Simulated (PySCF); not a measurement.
Isomers of C4H4O2Si.

All values: B3LYP/def2-SVPD (PySCF) at GFN2-xTB geometries, gas phase, one conformer each. Core orbitals are frozen in the response; Δα² is half the sum of the squared differences of the principal polarisabilities.

Problem. Rank by HOMO–LUMO gap, highest first.
A. `[CH:1]#[C:2][C:3]#[C:4][SiH:5]([OH:6])[OH:7]` with C4–Si5–O6–H -92°, C4–Si5–O7–H -55°
B. `[CH:1]#[C:2][Si:3]([OH:4])([OH:5])[C:6]#[CH:7]` with C2–Si3–O4–H 59°, C2–Si3–O5–H 111°
C. `O=c1c(=O)c(c1)[SiH3]`
D. `C#C[SiH]1OC=CO1`
E. `[O:1]=[CH:2][C:3]1=[CH:4][SiH2:5][C:6]1=[O:7]` with O1–C2–C3–C4 0°

Solution. B (7.08 eV), A (5.92 eV), D (5.02 eV), C (4.31 eV), E (3.69 eV).

Problem. Rank by mean static polarisability, highest first.
A. `[CH:1]#[C:2][C:3]#[C:4][SiH:5]([OH:6])[OH:7]` with C4–Si5–O6–H -92°, C4–Si5–O7–H -55°
B. `[CH:1]#[C:2][SiH2:3][C:4](=[O:5])[CH:6]=[O:7]` with C2–Si3–C4–O5 125°, Si3–C4–C6–O7 -73°
C. `[CH:1]#[C:2][Si:3]([OH:4])([OH:5])[C:6]#[CH:7]` with C2–Si3–O4–H 59°, C2–Si3–O5–H 111°
D. `C#C[SiH]1OC=CO1`

Solution. A (12.65 Å³), B (11.57 Å³), C (10.93 Å³), D (10.43 Å³).

All values together:

```csv
SMILES,μ (D),HOMO (eV),LUMO (eV),α (Å³),Δα (Å³)
O=c1cc([SiH3])c1=O,5.12,-7.18,-2.87,11.64,6.56
C#C[SiH2]C(=O)C=O,2.91,-6.90,-2.70,11.57,3.39
C#C[SiH]1OC=CO1,0.81,-6.07,-1.06,10.43,4.20
C#CC#C[SiH](O)O,1.89,-7.47,-1.55,12.65,12.83
C#C[Si](O)(O)C#C,1.59,-7.98,-0.90,10.93,4.39
O=CC1=C[SiH2]C1=O,3.26,-6.87,-3.18,11.69,6.58
```

Conformers: `[CH:1]#[C:2][SiH2:3][C:4](=[O:5])[CH:6]=[O:7]` with C2–Si3–C4–O5 125°, Si3–C4–C6–O7 -73°; `[CH:1]#[C:2][C:3]#[C:4][SiH:5]([OH:6])[OH:7]` with C4–Si5–O6–H -92°, C4–Si5–O7–H -55°; `[CH:1]#[C:2][Si:3]([OH:4])([OH:5])[C:6]#[CH:7]` with C2–Si3–O4–H 59°, C2–Si3–O5–H 111°; `[O:1]=[CH:2][C:3]1=[CH:4][SiH2:5][C:6]1=[O:7]` with O1–C2–C3–C4 0°.

Run times: 6 timed runs behind this (TDDFT B3LYP/def2-SVPD; inputs of 11 atoms) took 24 to 51 s of wall time each (median 41 s), on one thread of various AMD EPYC and Arm Neoverse processors. The hosts were shared, so the times are rough.
